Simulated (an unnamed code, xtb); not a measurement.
One start relaxed at several levels (xtb for GFN2-xTB, else the unnamed code in def2-TZVP; correlated levels with the program's default frozen cores; the unnamed code runs restricted): [H6NSi2]+ (intended: bonds 1 H–N, 5 H–Si, 2 N–Si), every atom displaced at random, sigma 0.10 A.

```xyz
9

Si     0.1836     1.0376    -1.3727
N     -0.3621     0.5251     0.1586
Si     0.1000    -1.0922     1.0749
H      1.0608     0.1600    -2.3120
H     -0.4865     2.3432    -1.9405
H     -0.8822     1.0623     0.5473
H      1.4036    -0.6755     1.5327
H     -0.0707    -2.1612     0.1565
H     -0.9468    -1.1993     2.1552
```
Charge +1, spin multiplicity 1.

MP2 started from a stationary point reached with B3LYP (VWN5)/def2-TZVP. Bonds are judged by distance (1.2 times the sum of covalent radii, 1.32 for bridging hydrogen, 1.5 where pieces are held stiffly; atoms across a flat four-ring of two O, N, S or halogen bridges, and doubly bridged s-block atoms, are not joined).

```csv
level,first stationary point,lowering from it (kcal/mol),final structure,point group,N–Si bonds (Å),N–H bonds (Å),Si–H bonds (Å),lowest mode (cm⁻¹),"rough cost (core-s, shared machine)"
GFN2-xTB,minimum,0.0,same bonds,Cs,1.665 to 1.851,1.016,1.448 to 1.458,56,-
PBE,minimum,0.0,same bonds,Cs,1.653 to 1.831,1.027,1.478 to 1.487,133,100
B3LYP (VWN5),minimum,0.0,same bonds,Cs,1.641 to 1.825,1.019,1.463 to 1.473,128,200
MP2,minimum,0.0,same bonds,Cs,…,…,…,…,500 (from a pre-relaxed start)
```

Q: Estimate the withheld MP2 entries.

A: 
- MP2, N–Si bonds (Å): 1.643 to 1.825
- MP2, N–H bonds (Å): 1.021
- MP2, Si–H bonds (Å): 1.459 to 1.470
- MP2, lowest mode (cm⁻¹): 132

PBE: Another start of this set ends 1.80 kcal/mol lower at this level ([NH2+]=[SiH][SiH3]; Cs).
